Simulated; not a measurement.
## One reagent, a row of partners

Four-centre ligand exchange: CH₅N ([CH3][NH2]) meets different compounds of Si. Each row is one chosen step, not always the lowest open to these reactants.

Gas-phase electronic energies, without zero-point energy, by CCSD(T) at an estimated basis limit (MP2 extrapolated from triple and quadruple zeta, plus CCSD(T) − MP2 in triple zeta); the program, def2-TZVPP and QZVPP, frozen cores, on PBE0-D4/def2-TZVP structures. Extrapolation: Hartree–Fock as exp(−7.88 √X), correlation as X^−2.97. All energies, in kJ/mol, count from the separated reactants, without counterpoise correction; the start and end structures are the complexes reached by relaxing down from the saddle, and deeper ones may exist. Brackets give SMILES, or, where every atom is bracketed, only which atoms are joined. Steps whose reference was doubtful or whose search ended elsewhere are left out.

| reactants | products | broken | formed | start structure | saddle | end structure | saddle by PBE0-D4/TZ |
| --- | --- | --- | --- | --- | --- | --- | --- |
| Si₂H₆O ([SiH3][O][SiH3]) + CH₅N ([CH3][NH2]) | CH₉NOSi₂ ([CH3][NH][SiH2][O][SiH3]) + H₂ | H–N, H–Si | H–H, N–Si | -27.6 | 147.2 | -54.8 | 122.9 |
| SiH₃Cl ([SiH3][Cl]) + CH₅N ([CH3][NH2]) | CH₆ClNSi ([CH3][NH][SiH2][Cl]) + H₂ | H–N, H–Si | H–H, N–Si | -36.3 | 161.5 | -53.2 | 139.2 |
| SiNH₅ ([NH2][SiH3]) + CH₅N ([CH3][NH2]) | CH₈N₂Si ([CH3][NH][SiH2][NH2]) + H₂ | H–N, H–Si | H–H, N–Si | -15.1 | ? | -52.7 | 113.2 |

Q: What is the height of the saddle for SiNH₅ ([NH2][SiH3]) + CH₅N ([CH3][NH2])? (An estimate is asked for; the value comes from the calculation.)

A: Computed: 134.6 kJ/mol relative to the separated reactants, the lowest of the series; above its start structure the barrier is 134.6 − (-15.1) ≈ 149.8 kJ/mol.

Q: How do the PBE0-D4 saddles lie against the coupled-cluster estimate?

A: All lower, by 21.4 to 24.3 kJ/mol.

The T1 diagnostic stays at or below 0.012.

For scale, one of the runs: CCSD(T)/def2-TZVPP, 331 basis functions, launched by `dft run in.yaml --threads 8 --pin off --events-out ev --progress --plain --max-ram 19148MiB`. The run took 6.3 min on 8 CPU threads of an Intel Xeon (shared host), with 14 GiB of host memory at its peak.
